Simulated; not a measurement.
V V, configuration [Ne] 3p6 3d1 4d2 (not the ground configuration). All-electron calculation, non-relativistic Kohn-Sham, exchange-only LDA, spin-polarised, spherical densities, point nucleus; open shells are filled with parallel spins first. Program: a radial shooting solver on a logarithmic mesh with Libxc functionals.

Normalised radial functions P(r) = r R(r), r in bohr:

r	3s up	3p down	3d up
0.005477	0.1235	0.0042	0.0000
0.007132	0.1546	0.0070	0.0000
0.009287	0.1912	0.0115	0.0001
0.01209	0.2324	0.0190	0.0002
0.01562	0.2748	0.0304	0.0004
0.02034	0.3168	0.0488	0.0008
0.02649	0.3496	0.0772	0.0017
0.03449	0.3615	0.1196	0.0036
0.04491	0.3370	0.1802	0.0074
0.05848	0.2586	0.2622	0.0148
0.07614	0.1125	0.3642	0.0290
0.09836	-0.0930	0.4724	0.0540
0.1281	-0.3421	0.5690	0.0987
0.1668	-0.5604	0.6072	0.1726
0.2172	-0.6439	0.5315	0.2856
0.2828	-0.4913	0.2950	0.4431
0.3682	-0.0725	-0.1029	0.6370
0.4794	0.5058	-0.5813	0.8362
0.6193	0.9953	-0.9717	0.9820
0.8064	1.1892	-1.1343	1.0194
1.05	1.0006	-0.9904	0.9045
1.367	0.6023	-0.6458	0.6637
1.78	0.2506	-0.3011	0.3867
2.318	0.0674	-0.0935	0.1692
3.019	0.0105	-0.0175	0.0507
3.9	0.0009	-0.0019	0.0098
5.078	0.0000	-0.0001	0.0009
6.612	0.0000	0.0000	0.0000
8.61	0.0000	0.0000	0.0000

3s up (empty): eigenvalue -143.26 eV, 2 radial nodes at r = 0.0883, 0.381 bohr, <r> = 0.901 bohr, 90 % of the charge inside 1.33 bohr. 3p down: eigenvalue -115.01 eV, 1 radial node at r = 0.347 bohr, <r> = 0.927 bohr, 90 % of the charge inside 1.40 bohr. 3d up: eigenvalue -75.913 eV, 0 radial nodes, <r> = 0.964 bohr, 90 % of the charge inside 1.54 bohr.

Time and hardware: the run behind this took 0.1 s (wall time) on one thread (processor not recorded).
